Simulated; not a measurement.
Species: Es4+. Configuration: [Rn] 5f9 (the NIST ground configuration). All-electron calculation, scalar-relativistic Kohn-Sham, r2SCAN, spin-polarised, spherical densities, finite nucleus; open shells are filled with parallel spins first (spin-orbit coupling, left out, can overturn this in heavy ions); meta-GGA in the generalised Kohn-Sham scheme; Fermi nuclear charge, rms radius 5.85 fm (estimated from 0.836 A^(1/3) + 0.57 fm). Program: a radial shooting solver on a logarithmic mesh with Libxc functionals. Some entries of the table are withheld. Estimate them.

orbital,occ.,eigenvalue (Ry),<r^2> (bohr^2),<r> (bohr)
1s down,1,-10229.84,0.0002114,0.01220
1s up,1,-10229.84,0.0002114,0.01220
2s down,1,-1974.401,0.003124,0.05114
2s up,1,-1974.401,0.003124,0.05114
2p up,3,-1594.924,0.002917,0.04873
2p down,3,-1594.923,0.002917,0.04873
3s up,1,-513.8485,0.02003,0.1321
3s down,1,-513.7692,0.02003,0.1321
3p up,3,-409.9732,0.02218,0.1381
3p down,3,-409.8886,0.02217,0.1381
3d up,5,-329.5724,0.01862,0.1263
3d down,5,-329.5077,0.01862,0.1263
4s up,1,-139.5878,0.09094,0.2839
4s down,1,-139.5523,0.09098,0.2840
4p up,3,-105.6571,0.1083,0.3089
4p down,3,-105.6363,0.1083,0.3089
4d up,5,-74.87704,0.1173,0.3195
4d down,5,-74.84944,0.1173,0.3195
4f up,7,-43.61779,0.1118,0.3101
4f down,7,-43.55390,0.1117,0.3101
5s up,1,-34.80258,0.3761,0.5803
5s down,1,-34.58948,0.3739,0.5785
5p up,3,-24.04409,0.4823,0.6559
5p down,3,-23.75110,0.4795,0.6538
5d up,5,-13.52992,0.6471,0.7554
5d down,5,-13.18611,0.6455,0.7540
6s up,1,-7.73947,1.728,1.245
6s down,1,-7.49283,1.772,1.261
6p up,3,-5.01862,2.561,(1)
6p down,3,-4.86220,2.641,(2)
5f up,7,-3.83122,1.284,1.040
5f down,2,-3.50874,1.346,1.061
6d up,0,-2.56720,4.879,2.080
6d down,0,-2.47736,5.047,2.114
7s up,0,(3),8.356,2.744
7s down,0,(4),8.635,2.786

Answer. 
(1) 6p up <r> (bohr): 1.514
(2) 6p down <r> (bohr): 1.538
(3) 7s up eigenvalue (Ry): -2.40365
(4) 7s down eigenvalue (Ry): -2.33041

The run behind this took 0.25 s (wall time) on one thread (processor not recorded).
